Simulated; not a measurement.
Consider the cleavage of the Si–Sb bond: `OC[SiH2][SbH2]` + NH₃ → `N[SiH2]CO` + `[SbH3]`.

Program: an electronic-structure code. Geometries: PBE0-D4/def2-TZVP. ΔE: electronic, gas phase. CCSD(T)/CBS is the MP2 limit (def2-TZVPP, def2-QZVPP) plus CCSD(T) − MP2 in def2-TZVPP, frozen cores. This one scheme is used for every species. Functionals use def2-TZVPP. B3LYP here is the variant with VWN-RPA as its local correlation; programs differ in this. def2 core potentials past Kr. For Sb outer-core shells are correlated without core-valence functions, which leaves a few kJ/mol of doubt a bond. Each species was taken in one conformer, which may not be the lowest.

`OC[SiH2][SbH2]`:

```xyz
11

O    -0.666   -1.334   -1.133
C    -0.795    0.072   -1.028
Si   -0.516    0.717    0.735
Sb    1.769   -0.051    1.646
H     0.191   -1.586   -0.774
H    -0.126    0.598   -1.724
H    -1.818    0.314   -1.332
H    -1.567    0.208    1.657
H    -0.541    2.206    0.753
H     2.535    0.474    0.209
H     1.536   -1.618    0.990
```

NH₃:

Cartesian coordinates in Å:
```
N 0.113 0.154 -0.207
H 0.773 -0.519 0.162
H -0.190 0.730 0.569
H -0.696 -0.366 -0.524
```

`N[SiH2]CO`:

Cartesian coordinates in Å:
```
N -0.438 0.987 1.132
Si -0.508 0.505 -0.531
C 0.438 -1.122 -0.601
O 1.627 -1.021 0.166
H -0.324 1.964 1.350
H -1.047 0.549 1.807
H 0.184 1.578 -1.291
H -1.888 0.325 -1.072
H -0.194 -1.952 -0.247
H 0.720 -1.368 -1.629
H 1.430 -0.444 0.915
```

`[SbH3]`:

Z-matrix (Å, degrees):
```
Sb
H 1 1.707
H 1 1.707 2 91.4
H 1 1.707 2 91.4 3 91.4
```

```json
{"level": "PBE-D4", "ΔE (kcal/mol)": "-0.3", "difference from CCSD(T)/CBS": "1.7"}
{"level": "r2SCAN-D4", "ΔE (kcal/mol)": "-3.0", "difference from CCSD(T)/CBS": "-1.0"}
{"level": "PBE0-D4", "ΔE (kcal/mol)": "-1.2", "difference from CCSD(T)/CBS": "0.8"}
{"level": "B3LYP-D4", "ΔE (kcal/mol)": "-3.4", "difference from CCSD(T)/CBS": "-1.4"}
{"level": "ωB97X-V", "ΔE (kcal/mol)": "-4.4", "difference from CCSD(T)/CBS": "-2.4"}
{"level": "ωB97M-V", "ΔE (kcal/mol)": "-4.6", "difference from CCSD(T)/CBS": "-2.6"}
{"level": "B2PLYP", "ΔE (kcal/mol)": "-4.5", "difference from CCSD(T)/CBS": "-2.5"}
{"level": "PBE", "ΔE (kcal/mol)": "-1.2", "difference from CCSD(T)/CBS": "0.8"}
{"level": "r2SCAN", "ΔE (kcal/mol)": "-3.3", "difference from CCSD(T)/CBS": "-1.3"}
{"level": "PBE0", "ΔE (kcal/mol)": "-2.1", "difference from CCSD(T)/CBS": "-0.1"}
{"level": "B3LYP", "ΔE (kcal/mol)": "-4.8", "difference from CCSD(T)/CBS": "-2.8"}
{"level": "HF/def2-TZVPP", "ΔE (kcal/mol)": "-7.8", "difference from CCSD(T)/CBS": "-5.8"}
{"level": "MP2/def2-TZVPP", "ΔE (kcal/mol)": "-3.0", "difference from CCSD(T)/CBS": "-1.0"}
{"level": "SCS-MP2/def2-TZVPP", "ΔE (kcal/mol)": "-4.4", "difference from CCSD(T)/CBS": "-2.4"}
{"level": "CCSD/def2-TZVPP", "ΔE (kcal/mol)": "-4.6", "difference from CCSD(T)/CBS": "-2.6"}
{"level": "CCSD(T)/def2-TZVPP", "ΔE (kcal/mol)": "-3.8", "difference from CCSD(T)/CBS": "-1.8"}
{"level": "HF/def2-QZVPP", "ΔE (kcal/mol)": "-7.9", "difference from CCSD(T)/CBS": "-5.9"}
{"level": "MP2/def2-QZVPP", "ΔE (kcal/mol)": "-2.0", "difference from CCSD(T)/CBS": "0.0"}
{"level": "SCS-MP2/def2-QZVPP", "ΔE (kcal/mol)": "-3.5", "difference from CCSD(T)/CBS": "-1.5"}
{"level": "HF/CBS(def2)", "ΔE (kcal/mol)": "-7.9", "difference from CCSD(T)/CBS": "-5.9"}
{"level": "MP2/CBS(def2)", "ΔE (kcal/mol)": "-1.2", "difference from CCSD(T)/CBS": "0.8"}
{"level": "CCSD/CBS(def2)", "ΔE (kcal/mol)": "-2.8", "difference from CCSD(T)/CBS": "-0.8"}
{"level": "CCSD(T)/CBS", "ΔE (kcal/mol)": "-2.0", "difference from CCSD(T)/CBS": "0"}
```

Largest T1 diagnostic among the species: 0.014.

In def2-TZVPP, CCSD(T) changes the Hartree–Fock value by +4.0 kcal/mol (the triples alone add +0.8 kcal/mol) and MP2 changes it by +4.8 kcal/mol. The D4 term adds +1.4 kcal/mol with B3LYP and +0.8 kcal/mol with PBE0; it sums over pairs of atoms, weighted by their polarisabilities, and B3LYP, whose exchange is more repulsive, gets the larger term. From PBE to PBE0 (25 % exact exchange), in def2-TZVPP and without D4, ΔE moves by −0.9 kcal/mol.

CCSD(T)/CBS has its own doubt, a few kJ/mol and more with outer-core shells, so smaller differences from it don't rank the levels.

Wall times of runs on species here (4 to 11 atoms): PBE0-D4/def2-TZVPP single point (4 runs), 0.35 to 4.1 s each on 2 to 4 threads; B3LYP-D4/def2-TZVPP single point (4 runs), 0.5 to 6.5 s each on 2 to 4 threads; wB97X-V/def2-TZVPP single point (4 runs), 1.1 to 12 s each on 2 to 4 threads; CCSD(T)/def2-QZVPP single point (2 runs), 8.5 to 10 s each on 2 threads; B97M-V/def2-TZVPP single point (3 runs), 1.2 to 75 s each on 2 threads; CCSD(T)/def2-TZVPP single point (4 runs), 1.6 s to 7.9 min each on 2 to 4 threads. They ran on various AMD EPYC and Arm Neoverse processors (where recorded). Some hosts were shared, and the program was a development build.
